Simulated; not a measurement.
Values are calculated unless marked as measured or tabulated.
Q: Code: a radial shooting solver on a logarithmic mesh with Libxc functionals. Model: non-relativistic Kohn-Sham, LDA (Slater exchange, Perdew-Wang correlation), spin-polarised, spherical densities, point nucleus; open shells are filled with parallel spins first (spin-orbit coupling, left out, can overturn this in heavy ions). Each species is in its NIST ground configuration. Rank Db4+, Rf4+, Bh4+, Sg4+, Hs4+ by mean radius of the outermost orbital (bohr), largest first.

A: Db4+ 1.90, Sg4+ 1.84, Bh4+ 1.78, Hs4+ 1.72, Rf4+ 1.52.

Run times: 10 timed runs behind this took 0.45 to 0.47 s of wall time each (median 0.46 s), on one thread (processor not recorded).
